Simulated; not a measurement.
Reactions of C3H10OSi (`CC([SiH3])CO`).

Isolated molecules relaxed with PBE0-D4/def2-TZVP; ΔE leaves out vibrations. CBS: MP2 limit from def2 TZ/QZ plus the TZ coupled-cluster correction, frozen cores. This one scheme is used for every species, atoms too. Functionals use def2-TZVPP. No spin–orbit coupling; open shells (•) take unrestricted orbitals. Spin–orbit coupling would lower the free atoms: a little for C, O, Si. One conformer a species, not always the lowest.

| reaction | PBE0-D4 (kJ/mol) | MP2/CBS(def2) (kJ/mol) | PBE-D4 (kJ/mol) | HF/CBS(def2) (kJ/mol) | CCSD(T)/CBS(def2) (kJ/mol) |
| --- | --- | --- | --- | --- | --- |
| `CC([SiH3])CO` + `[AlH2][BH]O[SiH3]` → `[AlH2][B]([SiH3])O[SiH3]` + `CCCO` | -8 | 12 | -14 | 19 | 4 |
| `CC([SiH3])CO` + HCl → `CC([SiH3])CCl` + H₂O | -29 | -40 | -30 | -18 | -32 |
| `CC([SiH3])CO` → 3 C• + 10 H• + O• + Si• | 5488 | 5536 | 5551 | 4092 | 5495 |
| `CC([SiH3])CO` + H₂ → `CC(C)[SiH3]` + H₂O | -103 | -108 | -98 | -112 | -106 |
| `CC([SiH3])CO` + H₂O → `CC(O)CO` + SiH₄ | 49 | 62 | 48 | 28 | 53 |
| `CC([SiH3])CO` + `C[SiH2]B(F)S` → `FB(S)[SiH2][SiH3]` + `CC(C)CO` | 7 | 23 | 5 | 16 | 16 |
| `CC([SiH3])CO` → `CCO[SiH2]C` | -141 | -149 | -138 | -169 | -147 |
| `CC([SiH3])CO` + `CC(=N)O` → `N=C(O)CCO` + `CC[SiH3]` | -5 | 0 | -5 | -2 | -1 |
| `CC([SiH3])CO` → `C[SiH](C)CO` | -67 | -65 | -69 | -59 | -64 |
| `CC([SiH3])CO` + H₂ → `CCCO` + SiH₄ | -33 | -23 | -29 | -66 | -31 |

Largest T1 diagnostic: 0.015, for `FB(S)[SiH2][SiH3]`.

Wall times of runs on species here (2 to 15 atoms): PBE-D4/def2-TZVPP single point (19 runs), 0.1 to 7 s each on 2 to 4 threads, plus one NVIDIA H100 GPU for one of the runs; PBE0-D4/def2-TZVP vibrational analysis (13 runs), 0.15 s to 3 min each on 2 to 4 threads. They ran on various AMD EPYC, Arm Neoverse and Intel Xeon processors (where recorded). Some hosts and some GPUs were shared, so the times are rough. The program was a development build.
